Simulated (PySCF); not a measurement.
C4H10N, SMILES C(C)(C)(N)[CH2], multiplicity 2.

Coordinates come from a B3LYP-D3(BJ)/def2-SVP optimisation. The isomer is the one that the SMILES or the coordinates give; other isomers of the formula were not compared. The values are those of a single conformer.

The numbers are results of ωB97X/def2-TZVP (PySCF), not measurements.

Computed frontier levels, dipole moment and polarisability:
```
Item                                                                                                             Value
---------------------------------------------------------------------------------------------  -----------------------
α spin, highest occupied and lowest empty level                                                      -8.23 and 2.91 eV
β spin, highest occupied and lowest empty level                                                      -9.60 and 0.56 eV
dipole moment                                                                                                   1.01 D
quadrupole, principal values (traceless, Buckingham form, about the centre of nuclear charge)    -5.97, 2.64, 3.32 D·Å
mean static polarisability                                                                        58.6 bohr³ (8.69 Å³)
polarisability, principal values                                                                57.1, 59.2, 59.6 bohr³
⟨S²⟩                                                                                           0.756 (pure state 0.75)
```
